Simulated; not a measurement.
Spin polarisation of the 6p3 shell in At2+. Start: [Hg] 6p(up 1.5, down 1.5); electrons of 6p are moved from spin down to spin up, other shells keep equal spins. Calculated with a radial shooting solver on a logarithmic mesh with Libxc functionals: scalar-relativistic Kohn-Sham, PBEsol, spin-polarised, spherical densities, finite nucleus; Fermi nuclear charge, rms radius of each element as measured or else 0.836 A^(1/3) + 0.57 fm.

moment (Bohr magnetons)  E - E(0) (eV)  e(6p up) (eV)  e(6p down) (eV)  6s down minus up (eV)  5d down minus up (eV)  5p down minus up (eV)
0                                0.000        -23.139          -23.139                  0.000                  0.000                  0.000
0.75                            -0.111        -23.416          -22.824                  0.505                  0.109                  0.048
1.5                             -0.445        -23.661          -22.466                  1.019                  0.219                  0.095
2.25                            -1.009        -23.875          -22.061                  1.547                  0.332                  0.144
3                               -1.806        -24.059          -21.613                  2.089                  0.449                  0.193

At moment 3 the spin-polarisation energy is -1.806 eV and the 6p exchange splitting 2.446 eV, that is 0.815 eV per Bohr magneton; E = -I m^2/4 would give I = 0.803 eV.

Time and hardware: 5 timed runs behind this took 0.38 to 0.39 s of wall time each (median 0.39 s), on one thread (processor not recorded).
